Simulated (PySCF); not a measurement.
Isomers of C7H13BO2, one conformer each; single-point electronic energies without zero-point terms and without any empirical dispersion term.

Level: PBE0/pcSseg-1 in PySCF, non-relativistic, each on one gas-phase PBE0-D3(BJ)/def2-SVP geometry that isn't relaxed in the solvent. The solvent is an IEF-PCM continuum (Bondi radii, 1.10 Å for H, scaled by 1.2). The model holds no explicit solvent molecules, cavitation or dispersion.

```json
{"isomer": "`B1OCC[C@H](C2CCC2)O1`", "relative energy, gas (kJ/mol)": "0.0", "dipole (D)": "2.98"}
{"isomer": "`OB(O)[C@]12C[C@](C2)(CC)C1`", "relative energy, gas (kJ/mol)": "38.7", "dipole (D)": "1.31"}
```

Question: How do the relative energies look in chloroform (ε = 4.711)?

Answer: 
| isomer | relative energy, solvent (kJ/mol) | E(solvent) − E(gas) (kJ/mol) | dipole in solvent (D) |
| --- | --- | --- | --- |
| `B1OCC[C@H](C2CCC2)O1` | 0.0 | -12.5 | 3.68 |
| `OB(O)[C@]12C[C@](C2)(CC)C1` | 31.9 | -19.2 | 1.66 |

The order is unchanged. Conformers: `[BH:1]1[O:2][CH2:3][CH2:4][C@H:5]([CH:6]2[CH2:7][CH2:8][CH2:9]2)[O:10]1` with C4–C5–C6–C7 -173°, O10–B1–O2–C3 0°, B1–O2–C3–C4 28°, O2–C3–C4–C5 -53°, C3–C4–C5–C6 173°; `[CH3:1][CH2:2][C@:3]12[CH2:4][C@:5]([B:6]([OH:7])[OH:8])([CH2:9]1)[CH2:10]2` with C1–C2–C3–C4 -179°, C4–C5–B6–O7 -164°, C5–B6–O7–H -179°, C5–B6–O8–H -2°. `OB(O)[C@]12C[C@](C2)(CC)C1` gains most from the continuum, while `B1OCC[C@H](C2CCC2)O1` has the largest gas-phase dipole. The gains span 6.7 kJ/mol, the gas-phase energies 38.7 kJ/mol.

Timing: 4 timed runs behind this (PBE0/pcSseg-1 NMR shielding; inputs of 23 atoms) took 39 to 41 s of wall time each, on one thread of Arm Neoverse V2. The hosts were shared with other jobs.
